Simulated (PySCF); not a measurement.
## Calculated NMR parameters of N#C[C@H]1CCCC2(CCCC2)C1

| Item | Value |
| --- | --- |
| Formula | C11H17N |
| SMILES | N#C[C@H]1CCCC2(CCCC2)C1 |
| Point group of the computed structure | C1 |
| Degrees of unsaturation | 4 |
| Carbon signals | 11 |
| Proton signals | 17 |

Atoms are numbered as in `[N:1]#[C:2][C@H:3]1[CH2:4][CH2:5][CH2:6][C:7]2([CH2:8][CH2:9][CH2:10][CH2:11]2)[CH2:12]1`; H(Xn) means a hydrogen on atom n. Ha(C4), Ha(C5), Ha(C6), Ha(C12) are cis to C2 on the ring; Ha(C8), Ha(C9), Ha(C10), Ha(C11) are pro-R; Hb(C8), Hb(C9), Hb(C10), Hb(C11) are pro-S; Hb(C4), Hb(C5), Hb(C6), Hb(C12) are trans to C2 on the ring.

Computational details: shielding tensors at PBE/pcSseg-1 (GIAO), J couplings at B3LYP/pcJ-1 (without the spin–dipole term), coordinates at the PBE0-D3(BJ)/def2-SVP level, in PySCF (no solvent model, relativity neglected, one computed conformer).

δ = σ(ref) − σ, references computed at the same level: TMS for 1H, 13C; NH3 for 15N.

```tsv
carbon	δC, type	δH (multiplicity, J in Hz)	HMBC from (abs. J ≥ 3 Hz)	span of the C tensor (ppm)
C2	124.3, C	–	H(C3), Ha(C4), Ha(C12), Hb(C12), Hb(C4)	353
C3	28.3, CH	2.61 (ttd, 5.5, 2.8, 1.1)	Ha(C4), Ha(C12), Hb(C5)	18
C4	33.6, CH2	Ha(C4) 1.85 (m); Hb(C4) 1.31 (m)	H(C3), Ha(C5), Ha(C12), Ha(C6)	12
C5	24.6, CH2	Ha(C5) 2.07 (m); Hb(C5) 1.52 (m)	H(C3), Hb(C4)	15
C6	42.9, CH2	Hb(C6) 1.07 (m); Ha(C6) 1.50 (m)	Ha(C11), Ha(C5), Ha(C4), Ha(C12), Hb(C11), Hb(C5), Hb(C8)	32
C7	43.5, C	–	H(C3), Hb(C10), Ha(C12), Hb(C11), Hb(C9), Hb(C5), Ha(C6), Hb(C12), Hb(C8), Hb(C6)	49
C8	49.3, CH2	Ha(C8) 1.37 (m); Hb(C8) 1.24 (m)	Ha(C11), Hb(C10), Ha(C9), Hb(C12), Hb(C6)	63
C9	30.5, CH2	Hb(C9) 1.62 (m); Ha(C9) 1.42 (m)	Ha(C11), Ha(C10), Hb(C8)	38
C10	32.4, CH2	Ha(C10) 1.47 (m); Hb(C10) 1.83 (m)	Hb(C11), Ha(C9), Ha(C8)	41
C11	41.5, CH2	Ha(C11) 2.07 (m); Hb(C11) 1.71 (m)	Ha(C12), Hb(C9), Ha(C10), Hb(C12), Ha(C8), Hb(C6)	32
C12	46.8, CH2	Ha(C12) 1.79 (dq, 14.8, 2.4); Hb(C12) 1.42 (dd, 14.8, 5.6)	H(C3), Ha(C4), Hb(C11), Ha(C6), Ha(C8), Hb(C8)	25
```

Other nuclei:
```tsv
atoms	nucleus	environment	δ (ppm)	σ (ppm)
N1	15N	nitrile nitrogen	302.5	-37.5
```

Selected couplings (Hz, signed; the shortest-range and largest first, 30 at most; isotopes 13C, 1H): 1J(C10,Hb(C10)) 138.9, 1J(C3,H(C3)) 138.9, 1J(C4,Ha(C4)) 138.7, 1J(C12,Ha(C12)) 138.2, 1J(C9,Hb(C9)) 138.0, 1J(C11,Ha(C11)) 137.9, 1J(C8,Ha(C8)) 135.5, 1J(C6,Ha(C6)) 135.0, 1J(C5,Hb(C5)) 134.9, 1J(C11,Hb(C11)) 133.8, 1J(C4,Hb(C4)) 132.4, 1J(C12,Hb(C12)) 132.1, 1J(C8,Hb(C8)) 132.1, 1J(C9,Ha(C9)) 131.5, 1J(C5,Ha(C5)) 131.2, 1J(C10,Ha(C10)) 130.5, 1J(C6,Hb(C6)) 129.2, 2J(Ha(C5),Hb(C5)) -15.8, 2J(Ha(C11),Hb(C11)) -15.4, 2J(Ha(C4),Hb(C4)) -14.9, 2J(Hb(C6),Ha(C6)) -14.8, 2J(Ha(C12),Hb(C12)) -14.8, 2J(Ha(C8),Hb(C8)) -14.6, 2J(Ha(C10),Hb(C10)) -13.5, 2J(Hb(C9),Ha(C9)) -13.4, 3J(Hb(C4),Ha(C5)) 15.2, 3J(Ha(C10),Hb(C11)) 14.8, 3J(Ha(C9),Ha(C10)) 14.8, 3J(Ha(C5),Hb(C6)) 14.8, 3J(Hb(C8),Ha(C9)) 14.4.

1. Carbon types of the structure: 2 × C, 1 × CH, 8 × CH2, which accounts for all hydrogens.
2. δC 124.3: nitrile carbon; C≡N carbons fall here, among the sp2 signals but without a proton.
3. δC 49.3, 46.8, 42.9, 41.5, 33.6, 32.4, 30.5, 24.6: sp3 CH2 in a ring; a saturated carbon with 2 carbon neighbours and no heteroatom attached.
4. δC 43.5: quaternary sp3 carbon in a ring; aliphatic region, no heteroatom directly attached.
5. δC 28.3: sp3 CH α to a nitrile; a saturated carbon with 3 carbon neighbours and no heteroatom attached.
6. δH 2.07, 2.07, 1.85, 1.83, 1.79, 1.71, 1.62, 1.52, 1.50, 1.47, 1.42, 1.42, 1.37, 1.31, 1.24, 1.07: hydrogen on an sp3 CH2 in a ring.
7. The protons at 1.79 and 1.42 share a coupling of 14.8 Hz (geminal).
8. The protons at 2.61 and 1.42 share a coupling of 5.6 Hz (vicinal).

Splittings below 1 Hz are ignored in the labels, and close J values are merged. Unscaled 3J(H,H) at this level run about 10 % above measured values. Shifts are as computed. Against solution values, carbons near 30 ppm lie about +2 ppm off and those near 130 ppm about +2 ppm. Of 1309 compounds with measured shifts, 239 miss one by over three times the rms of a fit or turn the order of signals round; such compounds aren't used in these exercises. Experimental scales use liquid or dissolved standards, which lie at an offset from isolated NH3 (liquid NH3: subtract about 20 ppm). Unscaled 15N shifts of sp2 nitrogen come out 20 to 40 ppm too high even then.

Wall time of the runs with 29 atoms in the input: PBE/pcSseg-1 NMR shielding, 1.7 min; B3LYP/pcJ-1 indirect spin-spin coupling, 4.6 min. They ran on 2 threads of Intel Xeon Platinum 8488C. This isn't a like-for-like benchmark. The hosts were shared with other jobs.
